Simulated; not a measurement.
Species: Fr I. Configuration: [Hg] 6p4 7s1 7p2 (not the ground configuration).

All-electron calculation, scalar-relativistic Kohn-Sham, exchange-only PBE, spin-polarised, spherical densities, point nucleus; open shells are filled with parallel spins first (spin-orbit coupling, left out, can overturn this in heavy ions). Program: a radial shooting solver on a logarithmic mesh with Libxc functionals.

Energy parts (eV):
total: -659938.87
kinetic: 760626.03
electron-nucleus: -1657806.86
Hartree: 248729.50
exchange: -11487.54

Orbitals (lengths in bohr, moments of r in powers of bohr; r(90%) holds 90 % of the orbital's charge):
orbital  occ.  eigenvalue (eV)  r(90%)       <r^4>      <r^2>
1s up       1        -101431.4  0.0272   2.616e-07  0.0003051
1s down     1        -101431.3  0.0272   2.616e-07  0.0003051
2s up       1        -18562.98  0.0969  0.00003680   0.004594
2s down     1        -18562.95  0.0969  0.00003680   0.004594
2p up       3        -15685.18  0.0934  0.00003194   0.004005
2p down     3        -15685.13  0.0934  0.00003194   0.004005
3s up       1        -4585.549   0.235    0.001307    0.02946
3s down     1        -4585.506   0.235    0.001307    0.02946
3p up       3        -3774.931   0.245    0.001506    0.03102
3p down     3        -3774.883   0.245    0.001506    0.03102
3d up       5        -3012.874   0.230    0.001158    0.02575
3d down     5        -3012.829   0.230    0.001158    0.02575
4s up       1        -1116.041   0.501     0.02741     0.1382
4s down     1        -1115.968   0.501     0.02741     0.1382
4p up       3        -850.8634   0.542     0.03739     0.1598
4p down     3        -850.7856   0.542     0.03738     0.1598
4d up       5        -564.2475   0.580     0.04838     0.1765
4d down     5        -564.1601   0.580     0.04837     0.1764
4f up       7        -253.0964   0.622     0.06425     0.1864
4f down     7        -253.0012   0.622     0.06420     0.1863
5s up       1        -230.7776    1.06      0.5583     0.6281
5s down     1        -230.5714    1.06      0.5576     0.6280
5p up       3        -152.4866    1.21      0.9441     0.8072
5p down     3        -152.2720    1.21      0.9380     0.8056
5d up       5         -66.5885    1.52       2.326      1.220
5d down     5         -66.1622    1.51       2.256      1.205
6s up       1         -37.0497    2.46       15.92      3.323
6s down     1         -35.2024    2.44       15.53      3.277
6p up       3         -19.7363    3.07       38.81      5.088
6p down     1         -17.5784    3.07       38.34      5.060
7s up       1          -5.3118    6.23       657.5      21.21
6d up       0          -3.9839    5.43       371.7      14.71
7p up       2          -2.3406    8.40        2171      37.78

The highest occupied level is 7p up at -2.341 eV. The configuration is held as typed, so some empty levels lie below it. The density falls to 0.001 e/bohr^3 at r = 6.20 bohr. Spin moment in Bohr magnetons: 5. Summed over all electrons, <r^2> = 148.1 bohr^2, which gives a Langevin (diamagnetic) susceptibility term of -117 x 10^-6 cm^3/mol.

Cost: the run behind this took 0.47 s on one thread (processor not recorded).
